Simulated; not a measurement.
Cost and result for the atomization energy of CH7B2FOSi (`BOC(F)B[SiH3]`) (13 atoms, 12 bonds).

| atom | x (Å) | y (Å) | z (Å) |
| --- | --- | --- | --- |
| B1 | -2.230 | -0.063 | 1.088 |
| O2 | -1.164 | -0.144 | 0.263 |
| C3 | -0.027 | -0.875 | 0.609 |
| F4 | -0.064 | -2.077 | -0.098 |
| B5 | 1.330 | -0.259 | 0.058 |
| Si6 | 1.318 | 1.025 | -1.491 |
| H7 | -3.167 | 0.565 | 0.698 |
| H8 | -2.190 | -0.596 | 2.163 |
| H9 | -0.067 | -1.134 | 1.673 |
| H10 | 2.332 | -0.624 | 0.596 |
| H11 | 1.067 | 2.370 | -0.892 |
| H12 | 0.237 | 0.737 | -2.468 |
| H13 | 2.624 | 1.077 | -2.200 |

Charge 0, multiplicity 1. Geometry: relaxed with PBE0-D4/def2-TZVP. It is one conformer, not always the lowest. Program: an electronic-structure code. All runs use 4 threads of an Arm Neoverse V1 on a shared host. Times are those of one run each, without the atoms' runs, and a repeat can differ threefold. Electronic energies, without spin–orbit coupling; frozen cores. CCSD(T)/CBS adds CCSD(T) − MP2 in def2-TZVPP to the MP2 limit, and its time is that of the two runs behind it. T1 = 0.014. B3LYP takes the VWN-RPA correlation (the form of Gaussian; ORCA's B3LYP/G).

CCSD(T)/CBS is a level of theory with its own doubt, some kJ/mol a heavy atom from the limit and from the frozen cores, so smaller differences don't rank the functionals.

```
                             level  functions  wall time
   PBE-D4/def2-TZVPP (with forces)        295      3.3 s
                PBE0-D4/def2-TZVPP        295      4.2 s
r2SCAN-D4/def2-TZVPP (with forces)        295        7 s
 B3LYP-D4/def2-TZVPP (with forces)        295        7 s
                 B2PLYP/def2-TZVPP        295      8.5 s
                ωB97X-V/def2-TZVPP        295       11 s
  ωB97M-V/def2-TZVPP (with forces)        295       16 s
                    MP2/def2-QZVPP        565       38 s
                CCSD(T)/def2-TZVPP        295     19 min
                 CCSD(T)/CBS(def2)          –     19 min
```

What atomization energy does each give, and how far from CCSD(T)/CBS? (An estimate is asked.)

The calculation gave: 
```csv
level,atomization (kJ/mol),difference from CCSD(T)/CBS,per bond
PBE-D4/def2-TZVPP (with forces),4695.6,91.7,7.6
PBE0-D4/def2-TZVPP,4618.9,15.0,1.2
r2SCAN-D4/def2-TZVPP (with forces),4647.3,43.4,3.6
B3LYP-D4/def2-TZVPP (with forces),4631.2,27.3,2.3
B2PLYP/def2-TZVPP,4577.8,-26.1,-2.2
ωB97X-V/def2-TZVPP,4644.9,41.0,3.4
ωB97M-V/def2-TZVPP (with forces),4639.0,35.1,2.9
MP2/def2-QZVPP,4634.7,30.8,2.6
CCSD(T)/def2-TZVPP,4496.1,-107.8,-9.0
CCSD(T)/CBS(def2),4603.9,0.0,0.0
```

The D4 term adds +39.8 kJ/mol with B3LYP and +21.2 kJ/mol with PBE0; it sums over pairs of atoms, weighted by their polarisabilities, and B3LYP, whose exchange is more repulsive, gets the larger term. In def2-TZVPP, CCSD(T) changes the Hartree–Fock value by +1027.3 kJ/mol (the triples alone add +60.3 kJ/mol) and MP2 changes it by +1102.1 kJ/mol; breaking electron pairs costs correlation energy, which Hartree–Fock lacks. From PBE to PBE0 (25 % exact exchange), in def2-TZVPP and without D4, the atomization energy moves by −73.0 kJ/mol: exact exchange takes away binding that semilocal exchange gives to molecules.
